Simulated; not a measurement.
The same hydrolysis along the group Mg, Zn, Cd.

Calculated with an electronic-structure code (gas phase, PBE0-D4/def2-TZVP geometries, no zero-point term in ΔE). CBS: MP2 limit from def2 TZ/QZ plus the TZ coupled-cluster correction, frozen cores. This one scheme is used for every species. Functionals use def2-TZVPP. def2 core potentials past Kr. For Cd, Mg outer-core shells are correlated without core-valence functions, which leaves a few kJ/mol of doubt a bond. Scalar relativity is left out up to krypton. Each species was taken in one conformer, which may not be the lowest.

```
                                              reaction  CCSD(T)/CBS(def2) (kJ/mol)
`[NH2][Mg][O][SiH3]` + H₂O → `[NH2][Mg][OH]` + silanol                           ?
`[NH2][Zn][O][SiH3]` + H₂O → `[NH2][Zn][OH]` + silanol                          27
`[NH2][Cd][O][SiH3]` + H₂O → `[NH2][Cd][OH]` + silanol                          27
```

Problem. Fill in the missing values. (Estimate.)

Solution. Computed: `[NH2][Mg][O][SiH3]` + H₂O → `[NH2][Mg][OH]` + silanol: +43.4 kJ/mol.

Largest T1 diagnostic: 0.017, for `[NH2][Zn][OH]`.

Wall-clock times of runs on species here: PBE0-D4/def2-TZVP vibrational analysis (8 runs), 0.8 s to 2.3 min each. They ran on 2 to 4 threads of various AMD EPYC, Arm Neoverse and Intel Xeon processors (where recorded). Some shared hosts; development build.
